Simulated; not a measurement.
Spin states of LiCl, started from a rough parent molecule geometry. Each multiplicity (1, 3) was relaxed separately from this start (or a copy with other small noise):

```xyz
2

Li    -0.6159    -0.5437    -0.5679
Cl     0.6159     0.5437     0.5679
```

Charge 0. Energies are electronic, without zero-point terms. Runs at multiplicity 5 are not shown (unconverged, doubtful or too high), so this orders the listed states alone. The multiplicity alone is fixed; the spatial state is the one that the search reached.

Results with CAM-B3LYP/def2-TZVP (unrestricted):

```
state    ΔE (kcal/mol)  <S²>  point group                                                       bonding                                                        Hessian
-------  -------------  ----  -----------  ------------------------------------------------------------  -------------------------------------------------------------
singlet            0.0  0.00          C∞v                                                    same bonds                                                        minimum
triplet          109.0  2.00          C∞v  separated Li + Cl (closest contact Li···Cl 4.8 Å), [Cl].[Li]  shallow minimum of a very loose contact (lowest mode 18 cm⁻¹)
```

- singlet: Bond lengths (Å): Li1–Cl2 2.007.
- triplet: Shortest distance (Å): Li1···Cl2 4.77.

triplet: Which piece holds the spin is not read from the run.
triplet: Distances between the pieces and their soft modes are only loosely converged.
